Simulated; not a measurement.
C, 6 electrons, occupied as [He] 2s2 2p2 (the NIST ground configuration).

Calculated with a radial shooting solver on a logarithmic mesh with Libxc functionals: scalar-relativistic Kohn-Sham, exchange-only r2SCAN, spin-polarised, spherical densities, finite nucleus; open shells are filled with parallel spins first; meta-GGA in the generalised Kohn-Sham scheme; Fermi nuclear charge, rms radius 2.4702 fm.

Energy parts (eV):
part                 energy
total             -1025.398
kinetic            1026.246
electron-nucleus  -2398.277
Hartree             482.999
exchange           -136.367

Orbitals (lengths in bohr, moments of r in powers of bohr; <r^-3> diverges for s and p1/2; r(max) is where P^2 peaks; r(90%) holds 90 % of the orbital's charge):
orbital	occ.	eigenvalue (eV)	r(max)	r(90%)	<r^-3>
1s up	1	-276.8720	0.1741	0.485	-
1s down	1	-275.7711	0.1738	0.482	-
2s up	1	-15.4645	1.205	2.48	-
2s down	1	-10.8927	1.246	2.65	-
2p up	2	-5.8460	1.203	2.98	1.749
2p down	0	-1.7259	1.319	3.41	1.426

The highest occupied level is 2p up at -5.846 eV. The density falls to 0.001 e/bohr^3 at r = 3.64 bohr. The electron density at the nucleus is 130 e/bohr^3 (large components only).

Time and hardware: the run behind this needed 0.09 s on one thread (processor not recorded).
